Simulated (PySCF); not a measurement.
# A survey of 29Si NMR shifts

PySCF 2.14.0 with density-fitted response routines calculation with structure optimised with GFN2-xTB and shielding tensors at PBE0/pcSseg-1 (GIAO); one conformer, no relativistic terms, gas phase, averaged over atoms made equivalent by symmetry, fast rotation or ring inversion.

Shieldings were converted by a linear fit to measured shifts: 29Si: δ = 279.94 − 0.822σ (rms 8.9 ppm, 72 shifts, 25.8 ppm with the 6 outliers that the fit left out vs TMS, solution or neat liquid). A few per cent of atoms miss by over 2 rms, more outside the fitted compound classes.

(1) Give the 29Si shifts of `F[Si]1(O[SiH3])OCCCO1`.

(2) Order these by 29Si shift, lowest first.
A. CC[Si@@H](F)C(F)(F)F
B. FC[SiH2]CC(F)(F)F
C. C[SiH2]Oc1nncnc1C
D. C#CC[Si@@H]1C[C@@H](C#N)CS1

## Answers

(1) 
```tsv
compound	environment	δ (ppm)
[F:1][Si:2]1([O:3][SiH3:4])[O:5][CH2:6][CH2:7][CH2:8][O:9]1	Si4: silicon bonded to O, 3 H	-37.8
[F:1][Si:2]1([O:3][SiH3:4])[O:5][CH2:6][CH2:7][CH2:8][O:9]1	Si2: silicon bonded to F, 3 O, in a 6-membered ring	-83.0
```

(2) B (-44.1 ppm, silicon bonded to 2 C, 2 H), C (-17.3 ppm, silicon bonded to C, O, 2 H), A (-3.9 ppm, silicon bonded to 2 C, F, H), D (4.8 ppm, silicon bonded to 2 C, S, H, in a 5-membered ring).

Timing: 5 timed runs behind this (PBE0/pcSseg-1 NMR shielding; inputs of 14 to 19 atoms) took 24 s to 2.9 min of wall time each (median 83 s), on one thread of various Arm Neoverse and Intel Xeon processors. The hosts were shared with other jobs, which can slow a run.
